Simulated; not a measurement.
`[OH][GaH][F]` + `C=S` → `[OH][GaH][CH]=S` + H–F at 500 K and 1 bar (formal exchange of groups at a Ga–F bond).

Gas-phase electronic energies from the program, PBE0-D4/def2-TZVP geometries. CBS: MP2 limit from def2 TZ/QZ plus the TZ coupled-cluster correction, frozen cores. This one scheme is used for every species. For Ga outer-core shells are correlated without core-valence functions, which leaves a few kJ/mol of doubt a bond. Scalar relativity is left out up to krypton. Each species was taken in one conformer, which may not be the lowest.

```json
{"species": "`[OH][GaH][F]`", "CCSD(T)/CBS energy (Eh)": "-2100.17635", "H − E (kJ/mol)": "88.0", "S (J/(mol·K))": "326.9"}
{"species": "`C=S`", "CCSD(T)/CBS energy (Eh)": "-436.98974", "H − E (kJ/mol)": "83.9", "S (J/(mol·K))": "252.6"}
{"species": "`[OH][GaH][CH]=S`", "CCSD(T)/CBS energy (Eh)": "-2436.73779", "H − E (kJ/mol)": "134.5", "S (J/(mol·K))": "395.4"}
{"species": "H–F", "CCSD(T)/CBS energy (Eh)": "-100.39570", "H − E (kJ/mol)": "39.4", "S (J/(mol·K))": "188.7"}
```

H − E and S are ideal-gas, rigid-rotor, harmonic terms from PBE0-D4/def2-TZVP, for one conformer and one mirror image of each species. 1 Eh = 2625.50 kJ/mol, R = 8.31446 J/(mol·K).

Task: By hand: ΔE, ΔH, ΔS and ΔG.

Result: ΔE = (-2436.73779) + (-100.39570) − (-2100.17635) − (-436.98974) = 0.03260 Eh = 85.6 kJ/mol. Δ(H − E) = 134.5 + 39.4 − 88.0 − 83.9 = 2.0, so ΔH = 87.6 kJ/mol. ΔS = 395.4 + 188.7 − 326.9 − 252.6 = 4.6 J/(mol·K). ΔG = 87.6 − 500 × (4.6)/1000 = 85.3 kJ/mol.

Task: By hand: the equilibrium constant, and the temperature at which ΔG would vanish if ΔH and ΔS stayed fixed.

Result: log₁₀ K = −ΔG/(RT ln 10) = -8.9. ΔG = 0 at ΔH/ΔS = 19043 K, far beyond where these terms or the molecules hold.

The number of gas molecules stays the same, so ΔS is small and ΔH decides. A doubt of 5 kJ/mol in ΔE shifts log₁₀ K by 0.5 here. Other conformers and mirror images would add mixing entropy, several J/(mol·K) or more a flexible species. Modes under 60 cm⁻¹, often nearly free rotors, make the harmonic entropy too high. These are equilibria of isolated gas molecules and say nothing of rates. Largest T1 diagnostic: 0.016 (customary marks: 0.02 for closed shells, 0.045 for open ones).

Wall times of runs on species here (2 to 7 atoms): PBE0-D4/def2-TZVP relaxation (4 runs), 0.76 to 59 s each; PBE0-D4/def2-TZVP vibrational analysis (4 runs), 1.2 to 87 s each. They ran on 2 threads of Arm Neoverse V1 or Intel Xeon Platinum 8488C (where recorded). Some hosts were shared, so the times are rough. The program was a development build.
